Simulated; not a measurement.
Reaction (ligand exchange at the In–Cl bond): `[CH3][InH][Cl]` + ethanol → `CC[O][InH][CH3]` + HCl

Isolated molecules relaxed with PBE0-D4/def2-TZVP; ΔE leaves out vibrations. CBS: MP2 limit from def2 TZ/QZ plus the TZ coupled-cluster correction, frozen cores. This one scheme is used for every species. DFT in def2-TZVPP. B3LYP here is the variant with VWN-RPA as its local correlation; programs differ in this. HSE06 is defined as in plane-wave codes. Elements past krypton have def2 core potentials. For In outer-core shells are correlated without core-valence functions, which leaves a few kJ/mol of doubt a bond. One conformer a species, not always the lowest.

```tsv
level	ΔE (kcal/mol)	difference from CCSD(T)/CBS
PBE-D4	22.2	0.1
B3LYP-D4	23.0	0.9
r2SCANh-D4	24.3	2.2
HSE06-D4	24.8	2.7
PBE	23.4	1.3
revPBE	24.3	2.2
BLYP	23.1	1.0
r2SCAN	23.9	1.8
HSE06	25.8	3.7
CCSD/def2-SVP	22.5	0.4
CCSD(T)/def2-SVP	21.4	-0.7
SCS-MP2/def2-TZVPP	22.4	0.3
CCSD(T)/def2-TZVPP	21.8	-0.3
HF/def2-QZVPP	29.8	7.7
MP2/def2-QZVPP	22.2	0.1
MP2/CBS(def2)	22.4	0.3
CCSD(T)/CBS	22.1	0
```

Largest T1 diagnostic among the species: 0.015.

The D4 term adds −1.9 kcal/mol with B3LYP and −1.1 kcal/mol with PBE0; it sums over pairs of atoms, weighted by their polarisabilities, and B3LYP, whose exchange is more repulsive, gets the larger term. From BLYP to BHLYP (50 % exact exchange), in def2-TZVPP and without D4, ΔE moves by +3.8 kcal/mol.

CCSD(T)/CBS has its own doubt, a few kJ/mol and more with outer-core shells, so smaller differences from it don't rank the levels.

Wall times of runs on species here (2 to 14 atoms): CCSD(T)/def2-QZVPP single point, 0.95 s on 2 threads; PBE0-D4/def2-TZVP vibrational analysis (4 runs), 1.5 to 98 s each on 2 to 4 threads, plus one NVIDIA H100 GPU for one of the runs. The processor was AMD EPYC 7R13 (where recorded). Some hosts and some GPUs were shared, so the times are rough. The program was a development build.
